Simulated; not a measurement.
Isoelectronic series with 79 electrons, all held in the configuration [Xe] 4f14 5d10 6s1, which need not be the ground one along the series. Calculated with a radial shooting solver on a logarithmic mesh with Libxc functionals: scalar-relativistic Kohn-Sham, r2SCAN, spin-unpolarised, spherical densities, finite nucleus; meta-GGA in the generalised Kohn-Sham scheme; Fermi nuclear charge, rms radius of each element as measured or else 0.836 A^(1/3) + 0.57 fm. Total energies (hartree) and mean radii <r> (bohr):

| ion | E (hartree) | 6s | 5d | 5p | 4f |
|---|---|---|---|---|---|
| Au | -19009.7903 | 2.841 | 1.609 | 1.076 | 0.4987 |
| Po5+ | -22182.7123 | 1.826 | 1.142 | 0.9194 | 0.4289 |
| Ac10+ | -25670.9431 | 1.437 | 0.9323 | 0.7989 | 0.3781 |
| Pu15+ | -29492.1799 | 1.201 | 0.7986 | 0.7066 | 0.3391 |
| Es20+ | -33672.0685 | 1.036 | 0.7025 | 0.6335 | 0.3078 |
| Rf25+ | -38237.9143 | 0.9114 | 0.6289 | 0.5741 | 0.2821 |
| Mt30+ | -43228.6045 | 0.8122 | 0.5701 | 0.5247 | 0.2605 |
| Fl35+ | -48691.2167 | 0.7305 | 0.5218 | 0.4828 | 0.2421 |

Run times: 8 timed runs behind this took 0.14 to 0.17 s of wall time each (median 0.15 s), on one thread (processor not recorded).
